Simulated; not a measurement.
Neutral aluminium, 13 electrons, occupied as [Ne] 3s2 3p0.5 4p0.5 (fractional occupations, a model configuration). Calculated with a radial shooting solver on a logarithmic mesh with Libxc functionals: Dirac Kohn-Sham, PW91, spin-unpolarised, spherical densities, finite nucleus; open shells fill j = l - 1/2 first; Fermi nuclear charge, rms radius 3.061 fm.

Normalised radial functions P(r) = r R(r) (large component), r in bohr:

| r | 4p3/2 |
|---|---|
| 0.01673 | 0.0009 |
| 0.02231 | 0.0016 |
| 0.03 | 0.0028 |
| 0.04001 | 0.0046 |
| 0.05379 | 0.0076 |
| 0.07174 | 0.0122 |
| 0.09646 | 0.0189 |
| 0.1286 | 0.0277 |
| 0.173 | 0.0387 |
| 0.2307 | 0.0495 |
| 0.3102 | 0.0571 |
| 0.4137 | 0.0561 |
| 0.5562 | 0.0413 |
| 0.7418 | 0.0110 |
| 0.9973 | -0.0336 |
| 1.33 | -0.0813 |
| 1.788 | -0.1195 |
| 2.385 | -0.1250 |
| 3.207 | -0.0783 |
| 4.277 | 0.0168 |
| 5.751 | 0.1414 |
| 7.67 | 0.2550 |
| 10.31 | 0.3263 |
| 13.75 | 0.2846 |
| 18.49 | 0.1523 |
| 24.66 | 0.0519 |
| 33.16 | 0.0073 |

4p3/2 (empty): eigenvalue -0.724 eV, 2 radial nodes at r = 0.804, 4.09 bohr, <r> = 12.0 bohr, 90 % of the charge inside 17.4 bohr.

Cost: the run behind this took 0.08 s of wall time on one thread (processor not recorded).
